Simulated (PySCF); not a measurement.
Values are calculated unless marked as measured or tabulated.
**C2H6FGeO**

The system: C2H6FGeO, a small molecule (built as: C site whose three back bonds go to CH3, OGeH3, F); neutral, doublet. The structure, one conformer, was relaxed in the gas phase by PBE0-D3(BJ)/def2-SVP. No frequency run checks that it is a minimum.

SMILES: C[C](F)[O][GeH3]

```xyz
11

C     0.403    0.584    0.144
C     0.674    1.189    1.473
O     0.035   -0.700    0.140
Ge   -0.614   -1.461   -1.374
F    -0.395    1.355   -0.648
H     1.073    2.206    1.358
H     1.403    0.575    2.018
H    -0.253    1.242    2.075
H     0.301   -1.064   -2.541
H    -0.538   -2.955   -1.045
H    -2.060   -0.997   -1.588
```
Atoms count from 1 in this order.

EPR values by unrestricted B3LYP, IGLO-III on C F O, def2-TZVP-core on Ge, pcH-1 on H (-core: s and p functions uncontracted, three tight s functions added).

Task: Predict g and the largest hyperfine couplings. Where does the spin sit?

Result: g = 2.0017, 2.0030, 2.0043. The spin sits on C1 (89 %, bonded to 1 C + 1 F + 1 O) by Mulliken populations.
```csv
atom,isotope,isotropic (MHz),"dipolar, principal values (MHz)"
F5,19F,273.6,"-179.6, -159.9, 339.4"
C1,13C,342.7,"-72.5, -70.9, 143.4"
H8,1H,96.8,"-4.4, -2.6, 7.0"
O3,17O,-18.8,"-48.1, 22.9, 25.1"
C2,13C,37.7,"-4.7, -3.5, 8.3"
H6,1H,15.5,"-6.3, -4.9, 11.2"
```

Task: How do the isotropic couplings move with BHandHLYP?

Result: F5 273.6 to 307.4 MHz, C1 342.7 to 386.5 MHz, H8 96.8 to 98.4 MHz, O3 -18.8 to -25.8 MHz.

Hyperfine couplings lack scalar relativity, which matters from Cu on.

Timing: of two timed runs behind this (inputs of 11 atoms), the shorter took 2.7 min of wall time and the longer 2.9 min, on one thread of Arm Neoverse V1. The hosts were shared with other jobs, which can slow a run.
